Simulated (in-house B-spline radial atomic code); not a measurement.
Ionisation energies with and without relativity, with size and susceptibility from the Dirac run. Dirac energy differences include first-order Breit, QED and recoil terms. NIST's values go from ground level to ground level; the uncertainty of those that are theory runs from under 0.1 % in few-electron ions to several per cent in heavy many-electron ones. Computed with a B-spline radial code for spherical atoms: non-relativistic Hartree-Fock and Dirac-Hartree-Fock, averages of the configuration (point nuclei without relativity, finite nuclei with it).

For ions that NIST doesn't list, the configuration is carried over from the isoelectronic series.

```
 ion      configuration  configuration after  ionisation non-relativistic (eV)  ionisation Dirac Breit and QED (eV)  tabulated value (eV)    tabulated kind  radius at density 0.001 (bohr)  diamagnetic susceptibility (10⁻⁶ cm³/mol)
Mg3+       [He] 2s2 2p5         [He] 2s2 2p4                            109.99                               109.97              109.2654    semi-empirical                           2.011                                    -2.9046
Ge3+      [Ar] 3d10 4s1            [Ar] 3d10                                 ?                                    ?                     ?          measured                               ?                                          ?
Cd3+           [Kr] 4d9             [Kr] 4d8                             53.08                                52.36                    51  tabulated theory                            2.99                                    -20.331
Db3+      [Rn] 5f14 6d2        [Rn] 5f14 6d1                                 ?                                    ?                     ?  tabulated theory                               ?                                          ?
Cn3+  [Rn] 5f14 6d7 7s2    [Rn] 5f14 6d6 7s2                             53.24                                47.65                     -                 -                           3.677                                    -45.611
```

(1) Fill in the row of Ge3+.

(2) Fill in the row of Db3+.

Results:

(1) ionisation non-relativistic (eV): 43.98; ionisation Dirac Breit and QED (eV): 44.60; tabulated value (eV): 45.7155; radius at density 0.001 (bohr): 3.074; diamagnetic susceptibility (10⁻⁶ cm³/mol): -11.618.

(2) ionisation non-relativistic (eV): 33.40; ionisation Dirac Breit and QED (eV): 31.46; tabulated value (eV): 33; radius at density 0.001 (bohr): 3.605; diamagnetic susceptibility (10⁻⁶ cm³/mol): -39.769.

Run times: 20 timed runs behind this took 0.03 to 2.1 s of wall time each (median 0.48 s), on one thread (processor not recorded).
